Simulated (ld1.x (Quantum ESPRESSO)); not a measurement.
LDA (PZ) TM dataset for Bi, scalar-relativistic all-electron reference.

```
Element                 : bismuth
Generator               : ld1.x (Quantum ESPRESSO) 7.5
Type                    : norm-conserving Troullier–Martins (Kleinman–Bylander form)
Functional              : LDA (PZ)
Relativity              : scalar-relativistic
Frozen core             : [Xe]
Valence charge          : 29
Reference configuration : 4f14 5d10 6s2 6p3
Partial waves           : 6p (bound): rc 2.25 bohr; 5d (bound): rc 1.65 bohr; 4f (bound): rc 0.55 bohr; 6s (bound): rc 1.80 bohr
Local potential         : the s channel
Core correction         : none
```

Problem. Does this generation succeed?

Solution. No. ld1.x (Quantum ESPRESSO) 7.5 stopped with "run_pseudo: Errors in PS-KS equation": the pseudo-atom solver did not find the valence states with the expected number of nodes, which is the usual sign of a ghost state. Before that it printed "Warning: n=4, l=3 expected 0 nodes, found 1".

The run behind this lasted 0.46 s of wall time on one thread (processor not recorded).
